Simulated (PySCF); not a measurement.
First hyperpolarisability: `N#C[C@@H]1C/C(=C\Cl)O1`, C₅H₄ClNO

Molfile (atoms numbered from 1):
```
C5H4ClNO
     RDKit          3D

 12 12  0  0  0  0  0  0  0  0999 V2000
   -2.7216    1.7425   -0.8865 N   0  0  0  0  0  0  0  0  0  0  0  0
   -2.0087    0.8565   -0.7819 C   0  0  0  0  0  0  0  0  0  0  0  0
   -1.0979   -0.2533   -0.6146 C   0  0  2  0  0  0  0  0  0  0  0  0
   -0.3745   -0.3091    0.7500 C   0  0  0  0  0  0  0  0  0  0  0  0
    0.8495   -0.1054   -0.0934 C   0  0  0  0  0  0  0  0  0  0  0  0
    2.1508    0.0035    0.1061 C   0  0  0  0  0  0  0  0  0  0  0  0
    2.7982   -0.0935    1.6979 Cl  0  0  0  0  0  0  0  0  0  0  0  0
    0.1629   -0.0612   -1.2888 O   0  0  0  0  0  0  0  0  0  0  0  0
   -1.5823   -1.1823   -0.9369 H   0  0  0  0  0  0  0  0  0  0  0  0
   -0.4336   -1.2607    1.2736 H   0  0  0  0  0  0  0  0  0  0  0  0
   -0.6062    0.5064    1.4329 H   0  0  0  0  0  0  0  0  0  0  0  0
    2.8647    0.1559   -0.6845 H   0  0  0  0  0  0  0  0  0  0  0  0
  1  2  3  0
  2  3  1  0
  3  4  1  0
  4  5  1  0
  5  6  2  0
  6  7  1  0
  5  8  1  0
  8  3  1  0
  3  9  1  6
  4 10  1  0
  4 11  1  0
  6 12  1  0
M  END
```

Theory: quadratic response wB97X-D/def2-SVPD first hyperpolarisability, Taylor convention, gas phase in PySCF. Geometry: GFN2-xTB.

Q: Give β for the processes computed.

A: In au, Taylor convention; the vector part is βᵢ = ⅓ Σⱼ (βᵢⱼⱼ + βⱼᵢⱼ + βⱼⱼᵢ); β∥ is 3/5 of the vector part along the dipole, the dipole points from − to +:
| process | λ (nm) | β vector norm | β∥ | β HRS | depolarisation ratio |
| --- | --- | --- | --- | --- | --- |
| static β(0;0,0) | ∞ | 62.6 | -21.6 | 24.8 | 5.88 |
| second harmonic β(−2ω;ω,ω) | 1907 | 64.3 | -22.3 | 25.5 | 5.79 |
| Pockels β(−ω;ω,0) | 1907 | 63.2 | -21.8 | – | – |
| second harmonic β(−2ω;ω,ω) | 1064 | 68.2 | -23.9 | 27.2 | 5.54 |
| Pockels β(−ω;ω,0) | 1064 | 64.4 | -22.4 | – | – |

Q: Which lowest excitations, dipole and polarisabilities go with it?

A: S1 5.54 eV (f = 0.001); S2 6.55 eV (f = 0.333); S3 6.66 eV (f = 0.073); dipole 3.00 D; isotropic α 78.3 au static, 78.5 au at 1907 nm, 79.0 au at 1064 nm, 79.2 au at 953.5 nm, 81.3 au at 532 nm.

Timing: the PySCF run behind this (12 atoms in its input) needed 18 s on one thread of AMD EPYC 9R45, with a peak memory of 0.72 GiB. The host was shared with other jobs, which can slow a run.
